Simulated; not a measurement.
## Molecular dynamics of AlH$_{6}$NOSi

Input file:

```yaml
crystal:
  periodic: [false, false, false]
  atoms:
    - { symbol: Al, position_ang: [0.007476, 0.055904, 0.070975] }
    - { symbol: O, position_ang: [0.169094, -0.532701, 1.654201] }
    - { symbol: Si, position_ang: [-1.245994, -0.530516, 2.583817] }
    - { symbol: H, position_ang: [-2.334058, -1.301254, 1.990081] }
    - { symbol: H, position_ang: [-0.922387, -1.13401, 3.865367] }
    - { symbol: H, position_ang: [-1.759957, 0.811403, 2.838919] }
    - { symbol: "N", position_ang: [1.489377, 0.037074, -0.80829] }
    - { symbol: H, position_ang: [2.403176, -0.290041, -0.43923] }
    - { symbol: H, position_ang: [1.605218, 0.351216, -1.79097] }
    - { symbol: H, position_ang: [-1.259844, 0.552226, -0.56187] }
basis:
  gaussian: { orbitals: STO-3G }
hamiltonian:
  xc: lda
md:
  timestep: 0.25
  n_steps: 500
  ensemble: nve
  temperature: 700.0
  initial_velocities: maxwell_boltzmann
  seed: 689129
```

Run as:

```bash
$ dft run input.yaml --threads 1 --pin off --max-ram 2048MiB --backend cpu --events-out ev --progress --plain --runs-dir out
```

It starts from a relaxed structure.

Output, in part (step lines, the closing report, with atoms numbered from 0):

```
md step     0: t =     0.00 fs  T =   700.0 K  F+E_penalty+E_count = -17801.57004958 eV  E_kin = 0.723856 eV  conserved = -17800.84619359 eV  (24 SCF iters)
md step     1: t =     0.25 fs  T =   695.0 K  F+E_penalty+E_count = -17801.56481449 eV  E_kin = 0.718657 eV  conserved = -17800.84615713 eV  (27 SCF iters)
md step     2: t =     0.50 fs  T =   680.1 K  F+E_penalty+E_count = -17801.54941091 eV  E_kin = 0.703323 eV  conserved = -17800.84608760 eV  (27 SCF iters)
md step     3: t =     0.75 fs  T =   656.5 K  F+E_penalty+E_count = -17801.52487494 eV  E_kin = 0.678884 eV  conserved = -17800.84599093 eV  (27 SCF iters)
md step     4: t =     1.00 fs  T =   625.5 K  F+E_penalty+E_count = -17801.49268250 eV  E_kin = 0.646808 eV  conserved = -17800.84587417 eV  (27 SCF iters)
md step     5: t =     1.25 fs  T =   588.8 K  F+E_penalty+E_count = -17801.45463634 eV  E_kin = 0.608891 eV  conserved = -17800.84574517 eV  (27 SCF iters)
md step     6: t =     1.50 fs  T =   548.4 K  F+E_penalty+E_count = -17801.41273975 eV  E_kin = 0.567127 eV  conserved = -17800.84561297 eV  (26 SCF iters)
md step     7: t =     1.75 fs  T =   506.3 K  F+E_penalty+E_count = -17801.36906213 eV  E_kin = 0.523578 eV  conserved = -17800.84548415 eV  (21 SCF iters)
[... lines left out ...]
md step   497: t =   124.25 fs  T =   421.9 K  F+E_penalty+E_count = -17801.28169465 eV  E_kin = 0.436246 eV  conserved = -17800.84544862 eV  (21 SCF iters)
md step   498: t =   124.50 fs  T =   415.2 K  F+E_penalty+E_count = -17801.27476982 eV  E_kin = 0.429345 eV  conserved = -17800.84542492 eV  (21 SCF iters)
md step   499: t =   124.75 fs  T =   409.9 K  F+E_penalty+E_count = -17801.26931953 eV  E_kin = 0.423909 eV  conserved = -17800.84541078 eV  (21 SCF iters)
md step   500: t =   125.00 fs  T =   406.3 K  F+E_penalty+E_count = -17801.26557872 eV  E_kin = 0.420171 eV  conserved = -17800.84540799 eV  (25 SCF iters)
Total energy: -17801.26560224 eV, -654.1844447513 hartree
Atom 0 at     0.018848     0.128161     0.047246 Å, force    -1.006167     0.076029     0.486632 eV/Å
Atom 1 at     0.100355    -0.581000     1.607615 Å, force     0.189549     0.452012    -0.932931 eV/Å
Atom 2 at    -1.246181    -0.546873     2.606722 Å, force     0.977895    -0.343732     2.389946 eV/Å
Atom 3 at    -1.973008    -1.790852     2.476600 Å, force    -0.257772    -0.202981    -0.060326 eV/Å
Atom 4 at    -0.682139    -0.528131     4.057578 Å, force    -0.798771     0.042791    -1.849070 eV/Å
Atom 5 at    -2.204961     0.534358     2.508632 Å, force    -0.079502     0.285980    -0.226647 eV/Å
Atom 6 at     1.531134    -0.012116    -0.787455 Å, force     0.642642     0.280533    -0.904061 eV/Å
Atom 7 at     2.406155    -0.544378    -0.497166 Å, force    -1.029378     0.645568    -0.208395 eV/Å
Atom 8 at     1.709922     0.492508    -1.709621 Å, force    -0.058846    -0.693891     0.967131 eV/Å
Atom 9 at    -1.312209     0.797772    -0.486827 Å, force     1.420350    -0.542310     0.337721 eV/Å
Dipole moment:     0.122530     0.110704    -0.301428 e Å
```

The steps, from the saved trajectory:

```json
{"time (fs)": "0", "T (K)": "700", "potential energy less start (eV)": "0.000", "conserved less start (meV/atom)": "0.00"}
{"time (fs)": "4", "T (K)": "289", "potential energy less start (eV)": "0.426", "conserved less start (meV/atom)": "0.10"}
{"time (fs)": "8", "T (K)": "361", "potential energy less start (eV)": "0.351", "conserved less start (meV/atom)": "0.04"}
{"time (fs)": "12", "T (K)": "315", "potential energy less start (eV)": "0.399", "conserved less start (meV/atom)": "0.04"}
{"time (fs)": "16", "T (K)": "224", "potential energy less start (eV)": "0.494", "conserved less start (meV/atom)": "0.11"}
{"time (fs)": "20", "T (K)": "529", "potential energy less start (eV)": "0.177", "conserved less start (meV/atom)": "0.03"}
{"time (fs)": "24", "T (K)": "282", "potential energy less start (eV)": "0.433", "conserved less start (meV/atom)": "0.11"}
{"time (fs)": "28", "T (K)": "404", "potential energy less start (eV)": "0.307", "conserved less start (meV/atom)": "0.07"}
{"time (fs)": "32", "T (K)": "330", "potential energy less start (eV)": "0.384", "conserved less start (meV/atom)": "0.07"}
{"time (fs)": "36", "T (K)": "263", "potential energy less start (eV)": "0.452", "conserved less start (meV/atom)": "0.09"}
{"time (fs)": "40", "T (K)": "363", "potential energy less start (eV)": "0.349", "conserved less start (meV/atom)": "0.05"}
{"time (fs)": "44", "T (K)": "279", "potential energy less start (eV)": "0.436", "conserved less start (meV/atom)": "0.08"}
{"time (fs)": "48", "T (K)": "455", "potential energy less start (eV)": "0.254", "conserved less start (meV/atom)": "0.06"}
{"time (fs)": "52", "T (K)": "393", "potential energy less start (eV)": "0.318", "conserved less start (meV/atom)": "0.06"}
{"time (fs)": "56", "T (K)": "336", "potential energy less start (eV)": "0.377", "conserved less start (meV/atom)": "0.07"}
{"time (fs)": "60", "T (K)": "265", "potential energy less start (eV)": "0.450", "conserved less start (meV/atom)": "0.08"}
{"time (fs)": "64", "T (K)": "334", "potential energy less start (eV)": "0.379", "conserved less start (meV/atom)": "0.06"}
{"time (fs)": "68", "T (K)": "420", "potential energy less start (eV)": "0.290", "conserved less start (meV/atom)": "0.05"}
{"time (fs)": "72", "T (K)": "310", "potential energy less start (eV)": "0.404", "conserved less start (meV/atom)": "0.08"}
{"time (fs)": "76", "T (K)": "504", "potential energy less start (eV)": "0.203", "conserved less start (meV/atom)": "0.03"}
{"time (fs)": "80", "T (K)": "332", "potential energy less start (eV)": "0.382", "conserved less start (meV/atom)": "0.08"}
{"time (fs)": "84", "T (K)": "283", "potential energy less start (eV)": "0.432", "conserved less start (meV/atom)": "0.08"}
{"time (fs)": "88", "T (K)": "309", "potential energy less start (eV)": "0.405", "conserved less start (meV/atom)": "0.07"}
{"time (fs)": "92", "T (K)": "244", "potential energy less start (eV)": "0.472", "conserved less start (meV/atom)": "0.11"}
{"time (fs)": "96", "T (K)": "456", "potential energy less start (eV)": "0.253", "conserved less start (meV/atom)": "0.05"}
{"time (fs)": "100", "T (K)": "310", "potential energy less start (eV)": "0.404", "conserved less start (meV/atom)": "0.08"}
{"time (fs)": "104", "T (K)": "407", "potential energy less start (eV)": "0.303", "conserved less start (meV/atom)": "0.04"}
{"time (fs)": "108", "T (K)": "364", "potential energy less start (eV)": "0.348", "conserved less start (meV/atom)": "0.04"}
{"time (fs)": "112", "T (K)": "242", "potential energy less start (eV)": "0.475", "conserved less start (meV/atom)": "0.08"}
{"time (fs)": "116", "T (K)": "401", "potential energy less start (eV)": "0.310", "conserved less start (meV/atom)": "0.05"}
{"time (fs)": "120", "T (K)": "371", "potential energy less start (eV)": "0.341", "conserved less start (meV/atom)": "0.08"}
{"time (fs)": "124", "T (K)": "430", "potential energy less start (eV)": "0.280", "conserved less start (meV/atom)": "0.07"}
```

All steps were run. The conserved energy stayed within 0.12 meV per atom of its start (net change 0.079 meV per atom), so the integration is sound. Over the second half the temperature averaged 0.51 of the 700 K drawn at the start: a run that starts near a minimum puts about half its kinetic energy into the potential. A run of 0.12 ps of so small a system gives no equilibrium averages. Limits of this set-up: minimal basis.

No bond is clearly made or broken; grazing contacts change: Al1–Si3 2.87 → 2.93 Å. Pairs count as bonded within 1.25 times the sum of covalent radii (0.12 Å more for H–H).

Last frame:

```xyz
10
Properties=species:S:1:pos:R:3
Al 0.019 0.128 0.047
O 0.100 -0.581 1.608
Si -1.246 -0.547 2.607
H -1.973 -1.791 2.477
H -0.682 -0.528 4.058
H -2.205 0.534 2.509
N 1.531 -0.012 -0.787
H 2.406 -0.544 -0.497
H 1.710 0.492 -1.710
H -1.312 0.798 -0.487
```

The run took 10 min on 1 thread of Arm Neoverse V1, on a shared host, peak memory 0.086 GiB.
